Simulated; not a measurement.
The structure below was handed to an optimiser as a first guess. Al4Si, start arrangement: planar ring, atoms in the order Al-Al-Al-Al-Si.

```xyz
5

Al     2.0090     0.0000     0.0000
Al     0.6208     1.9107     0.0000
Al    -1.6253     1.1809     0.0000
Al    -1.6253    -1.1809     0.0000
Si     0.6208    -1.9107     0.0000
```
Charge 0, spin multiplicity 1.

Level of theory: PBE0-D3(BJ)/def2-TZVP, restricted as run.

After 10 energy evaluations the energy has fallen by 290.7 kJ/mol and the atoms rearrange to a network that is planar, 7 bonds (2 Al with 2 neighbours, 2 Al with 3 neighbours, 1 Si with 4 neighbours), SMILES [Al]1[Al]2[Al]3[Al][Si]123. Against the start: Newly counted as bonds: Al2–Si5 (3.82 → 2.56 Å), Al3–Si5 (3.82 → 2.56 Å). The end point (C2v): not proven a minimum (small imaginary modes left: 28i cm⁻¹).

Final geometry:
```xyz
5

Al     2.5883    -0.1735     0.0000
Al     0.7624     1.7074     0.0000
Al    -1.6204     0.9332     0.0000
Al    -1.9920    -1.6616     0.0000
Si     0.2617    -0.8055     0.0000
```

The multiplicity was held at 1; other spin states were not compared, and one may lie lower. Bonds are judged by distance (1.2 times the sum of covalent radii, 1.32 for bridging hydrogen, 1.5 where pieces are held stiffly; atoms across a flat four-ring of two O, N, S or halogen bridges, and doubly bridged s-block atoms, are not joined).
